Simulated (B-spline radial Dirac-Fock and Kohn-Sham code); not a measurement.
## K-shell conversion coefficients of Pa against transition energy

The computed values come from a radial finite-basis atomic code: a Dirac-Hartree-Slater potential of the neutral atom with a Latter tail (no hole, which puts coefficients of high multipoles low close above an edge), finite nucleus with surface currents. Subshells within 1 keV of threshold and pair formation are left out.

```tsv
energy (keV)	E2	E3	M1	M2	M4	M5
124	0.232	0.153	8.89	40.7	40.9	23.6
171	0.198	0.367	3.56	13.9	57.4	106
200	0.156	0.340	2.29	8.28	41.1	87.5
313	0.0681	0.174	0.659	1.95	10.1	23.1
448	0.0343	0.0869	0.248	0.645	2.87	6.07
477	0.0305	0.0767	0.209	0.534	2.30	4.78
500	0.0279	0.0697	0.184	0.465	1.95	3.99
521	0.0259	0.0642	0.165	0.412	1.69	3.42
879	0.0101	0.0226	0.0412	0.0938	0.291	0.501
899	0.00968	0.0217	0.0388	0.0882	0.271	0.463
960	0.00862	0.0191	0.0326	0.0739	0.220	0.369
1000	0.00802	0.0176	0.0293	0.0662	0.194	0.321
1010	0.00788	0.0173	0.0285	0.0645	0.188	0.310
1030	0.00762	0.0166	0.0271	0.0612	0.177	0.291
1470	0.00407	0.00836	0.0106	0.0242	0.0613	0.0924
1540	0.00375	0.00765	0.00938	0.0215	0.0537	0.0802
1980	0.00240	0.00473	0.00480	0.0114	0.0269	0.0383
2000	0.00236	0.00464	0.00468	0.0111	0.0261	0.0372
2180	0.00202	0.00394	0.00371	0.00900	0.0208	0.0292
```

Task: How fast do they fall between 1980 and 2180 keV?

Result: As powers of the energy: E2 E^-1.79, E3 E^-1.91, M1 E^-2.68, M2 E^-2.48, M4 E^-2.66, M5 E^-2.82.
